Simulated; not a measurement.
Consider the substitution at a C–Ga bond: `CN[C](O)(F)[GaH2]` + H–F → `CNC(O)(F)F` + `[GaH3]`.

Isolated molecules relaxed with PBE0-D4/def2-TZVP; ΔE leaves out vibrations. CCSD(T)/CBS adds triple-zeta CCSD(T) − MP2 to the extrapolated MP2 energy (def2 sets, frozen cores). This one scheme is used for every species. Functionals use def2-TZVPP. HSE06 is defined as in plane-wave codes. For Ga outer-core shells are correlated without core-valence functions, which leaves a few kJ/mol of doubt a bond. Scalar relativity is left out up to krypton. Each species was taken in one conformer, which may not be the lowest.

CCSD(T)/CBS gives -2.4 kcal/mol.

(1) Another level gave -7.7 kcal/mol. Which?
A. BHLYP-D4/def2-TZVPP
B. MP2/def2-TZVPP
C. HSE06-D4/def2-TZVPP
D. HF/def2-TZVPP

Largest T1 diagnostic among the species: 0.013.

## Answers

(1) A. BHLYP-D4 -7.7, HF/def2-TZVPP -15.7, HSE06-D4 -6.2, MP2/def2-TZVPP -3.0 kcal/mol.

From r2SCAN to r2SCAN0 (25 % exact exchange), in def2-TZVPP and without D4, ΔE moves by −0.9 kcal/mol. At CCSD(T), def2-SVP lies −10.5 kcal/mol from the extrapolated value and def2-TZVPP −2.8 kcal/mol. Leaving LDA and LC-ωPBE aside and taking each functional with its dispersion term where it has one, the values, not all of them listed here, spread over 9.1 kcal/mol, from B97M-V to BLYP-D4. LDA lies −1.7 kcal/mol from PBE without D4.

CCSD(T)/CBS has its own doubt, a few kJ/mol and more with outer-core shells, so smaller differences from it don't rank the levels.

Wall times of runs on species here (2 to 13 atoms): HSE06-D4/def2-TZVPP single point, 1 s on 2 threads; PBE0-D4/def2-TZVP vibrational analysis (4 runs), 1.2 s to 2.6 min each on 2 to 4 threads, plus one NVIDIA H100 GPU for one of the runs. The processor was AMD EPYC 7R13 (where recorded). Some hosts and some GPUs were shared with other jobs. The program was a development build.
